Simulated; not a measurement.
# Reading a saddle point

A first-order saddle point of CH4BClO, closed shell, PBE0-D4/def2-TZVP, with one imaginary mode of 822i cm⁻¹:

```xyz
8
angstrom
B -0.3072 -0.7546 0.1956
Cl 1.4816 -1.1450 -1.1194
O -0.0331 -0.1138 1.3476
C -0.1997 0.8322 0.2546
H 0.5348 -0.0377 -0.9112
H -1.0287 -1.6196 -0.1565
H -1.1330 1.3893 0.2805
H 0.6853 1.4492 0.1089
```

Basis: def2-TZVPP and def2-QZVPP; cores frozen in the correlated methods. Extrapolation: Hartree–Fock as exp(−7.88 √X), correlation as X^−2.97.

(1) Which contacts change along the imaginary mode, and what lies on either side? (Judge from chemistry; the calculation decides.)

(2) Which side is lower, and how far does the saddle lie above each? (An estimate is asked for; the value comes from the calculation.)

The T1 diagnostic stays at or below 0.015.

Results:

(1) The calculation gives: The step is CH₄BClO ([CH3][O][BH][Cl]) → CH₃BO ([BH]1[CH2][O]1) + HCl, with the molecules in contact on both sides. Shortening one way: B1–C4, Cl2–H5; lengthening the same way: B1–Cl2, C4–H5.
| pair | one side (Å) | saddle (Å) | other side (Å) |
| --- | --- | --- | --- |
| B1–C4 | 2.40 | 1.59 | 1.52 |
| Cl2–H5 | 4.27 | 1.47 | 1.29 |
| B1–Cl2 | 1.76 | 2.25 | 3.70 |
| C4–H5 | 1.09 | 1.63 | 2.26 |

(2) Computed: The side with B1–Cl2, C4–H5 short is lower by 2.541 eV; the saddle lies 3.335 eV above it and 0.794 eV above the other (CCSD(T) at an estimated basis limit (MP2 extrapolated from triple and quadruple zeta, plus CCSD(T) − MP2 in triple zeta); electronic energies).

Labels in which every atom is bracketed show which atoms are joined, not bond orders.

For scale, one of the runs: CCSD(T)/def2-TZVPP, 191 basis functions, launched by `dft run in.yaml --threads 2 --pin off --events-out ev --progress --plain --max-ram 4352MiB`. Time: 68 s of wall clock on 2 CPU threads of an Arm Neoverse V1; the host was shared. Peak host memory: 2.1 GiB.
